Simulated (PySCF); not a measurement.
Computed structure and properties of La(CH3)3

System: La(CH3)3 (singlet); start: displaced along the imaginary mode (C3). Method: PySCF 2.14.0, RKS B3LYP, La lcecp-1-SVP with ECP46, C def2-SVP, H def2-SVP; non-relativistic Hamiltonian with scalar-relativistic core potentials where named; density fitting; no spin-orbit coupling.

Input of the relaxation:

```python
mol = gto.M(atom='''
La    -0.00000     0.00000    -0.03283
C      2.53557    -0.02479     0.10685
H      2.91233     0.36198    -0.88714
H      2.99064     0.66334     0.87305
H      3.01334    -1.02548     0.25000
C     -1.24632     2.20826     0.10685
H     -1.76965     2.34116    -0.88714
H     -2.06979     2.25830     0.87305
H     -0.61858     3.12237     0.25000
C     -1.28925    -2.18347     0.10685
H     -1.14268    -2.70314    -0.88714
H     -0.92085    -2.92164     0.87305
H     -2.39476    -2.09689     0.25000''',
    basis={'La': 'lcecp-1-SVP', 'C': 'def2-SVP', 'H': 'def2-SVP'},
    ecp={'La': 'lcecp-1-SVP'},
    charge=0, spin=0)
mf = dft.RKS(mol, xc='B3LYP')
mf.grids.atom_grid = (50, 194)  # f atoms: unpruned, at least (60, 302)
mf = mf.density_fit()  # fitting sets: La AutoAux, C def2-universal-JKFIT, H def2-universal-JKFIT
mf.conv_tol = 1e-08; mf.max_cycle = 55
mf.kernel(dm0)  # dm0: converged density of the start geometry
# quasi-Newton relaxation in Cartesian coordinates to a largest gradient under 0.00045 Eh/bohr, steps kept in the point group
```

Run from Python with OMP_NUM_THREADS=2; the lines above give its settings. Where DIIS fails, smearing, a level shift and second-order steps follow.
It took 110 s on 2 threads of AMD EPYC 9R45 96-Core Processor (Zen 5) (shared host), from the converged density of the start.

Course of the relaxation:

```json
{"step": "0", "energy above end (eV)": "0.2307", "largest force component within the symmetry (eV/Å)": "0.429"}
{"step": "1", "energy above end (eV)": "0.1891", "largest force component within the symmetry (eV/Å)": "0.194"}
{"step": "2", "energy above end (eV)": "0.1640", "largest force component within the symmetry (eV/Å)": "0.210"}
{"step": "3", "energy above end (eV)": "0.1206", "largest force component within the symmetry (eV/Å)": "0.390"}
{"step": "4", "energy above end (eV)": "0.1076", "largest force component within the symmetry (eV/Å)": "0.447"}
{"step": "5", "energy above end (eV)": "0.0690", "largest force component within the symmetry (eV/Å)": "0.398"}
{"step": "6", "energy above end (eV)": "0.0263", "largest force component within the symmetry (eV/Å)": "0.179"}
{"step": "7", "energy above end (eV)": "0.0180", "largest force component within the symmetry (eV/Å)": "0.118"}
{"step": "16", "energy above end (eV)": "0.0034", "largest force component within the symmetry (eV/Å)": "0.054"}
{"step": "17", "energy above end (eV)": "0.0022", "largest force component within the symmetry (eV/Å)": "0.071"}
{"step": "18", "energy above end (eV)": "0.0010", "largest force component within the symmetry (eV/Å)": "0.061"}
{"step": "19", "energy above end (eV)": "0.0002", "largest force component within the symmetry (eV/Å)": "0.037"}
{"step": "20", "energy above end (eV)": "0.0000", "largest force component within the symmetry (eV/Å)": "0.024"}
{"step": "21", "energy above end (eV)": "0.0000", "largest force component within the symmetry (eV/Å)": "0.007"}
```
(The steps between are left out.)

Relaxed geometry (C3):

```xyz
13

La    0.0000    0.0000   -0.9489
C     2.3086    0.0038    0.0329
H     3.1060    0.2129   -0.7107
H     2.4066    0.7781    0.8197
H     2.5640   -0.9651    0.5063
C    -1.1576    1.9974    0.0329
H    -1.7374    2.5835   -0.7107
H    -1.8771    1.6951    0.8197
H    -0.4461    2.7030    0.5063
C    -1.1510   -2.0012    0.0329
H    -1.3686   -2.7963   -0.7107
H    -0.5294   -2.4732    0.8197
H    -2.1178   -1.7379    0.5063
```

```csv
contact,Å
La1–C2 (CH3),2.509
La1–C6 (CH3),2.509
La1–C10 (CH3),2.509
```

On the finer grid (75, 302):

```yaml
HOMO: -5.82 eV
LUMO: -1.88 eV
Dipole_about_the_centre_of_mass: 4.89 D
Set_of_Mulliken_populations_of_La1_outside_the_core_potential: s 2.37, p 6.11, d 1.39, f 0.04
D3_BJ_dispersion_energy_not_in_the_energies: -0.428 eV
```

```
atom  Mulliken (e)  Löwdin (e)  spin (e)
 La1          1.09        0.82      0.00
  C2         -0.46       -0.38      0.00
  H3          0.02        0.03      0.00
  H4          0.04        0.04      0.00
  H5          0.04        0.04      0.00
  C6         -0.46       -0.38      0.00
  H7          0.02        0.03      0.00
  H8          0.04        0.04      0.00
  H9          0.04        0.04      0.00
 C10         -0.46       -0.38      0.00
 H11          0.02        0.03      0.00
 H12          0.04        0.04      0.00
 H13          0.04        0.04      0.00
```

The large-core potential holds the 4f shell empty.

On the grid (50, 194), as all that follows. Harmonic modes: a minimum within the noise of the softest modes; lowest 22 cm⁻¹ (negative: unstable), highest 3056 cm⁻¹, zero-point energy 2.649 eV.

Taking off one CH3 (charge -1, singlet; the rest: singlet) in vacuum, both parts rigid, costs 8.91 eV; the small basis without counterpoise inflates it. Most of it is the attraction of opposite charges; other ways to part are cheaper, and one spin state was tried for the rest.

Rigid scan of CH3 along the line from its metal:

(distance to C2 (Å), energy (eV)): (2.21, 0.484), (2.31, 0.190), (2.41, 0.042), (2.51, 0.000), (2.61, 0.033), (2.71, 0.120), (2.91, 0.392), (3.21, 0.905), (3.61, 1.587), (4.11, 2.302)

One start shape was tried, so this needn't be the lowest isomer.
